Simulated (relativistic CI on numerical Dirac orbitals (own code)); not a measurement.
**Bk⁴⁺: 5f valence photoemission**

Computed with this model: Dirac-Coulomb-Breit CI, KLI orbitals optimised for each configuration, model QED, valence Slater integrals scaled by 0.8, multiplet model of photoemission in the sudden approximation; configurations [Rn] 5f7 → [Rn] 5f6; 80 K; Lorentzian 0.14 eV and Gaussian 0.3 eV FWHM. Energies are those of the free ion, without screening or charge transfer. The energies are binding energies and can lie tens of eV above those of solids. S is read from ⟨S²⟩ = S(S + 1).

Field parameters in Wybourne normalisation. The field is a parameter set, without covalency.

free ion: ground-state S = 3.26, centroid 54.84 eV. Peaks (eV, height): 53.0 (7), 53.6 (18), 54.2 (29), 55.2 (100), 56.0 (8).

D4h, B20 = 4680, B40 = 4930, B44 = -2790, B60 = 1530, B64 = -1760 cm⁻¹: ground-state S = 3.25, centroid 54.83 eV. Peaks (eV, height): 53.0 (9), 53.7 (23), 55.0 (98), 55.2 (100), 56.0 (13).

Strongest unbroadened transitions for free ion:

```csv
Energy (eV),Relative strength
53.00,12.7
53.61,33.7
54.14,52.2
54.56,68.3
54.90,84.0
55.15,99.9
55.22,100.0
55.96,1.8
56.04,11.5
56.67,1.0
56.82,1.8
56.89,0.4
57.05,4.5
57.22,0.4
57.40,0.2
57.87,0.7
57.90,0.2
58.71,0.5
```
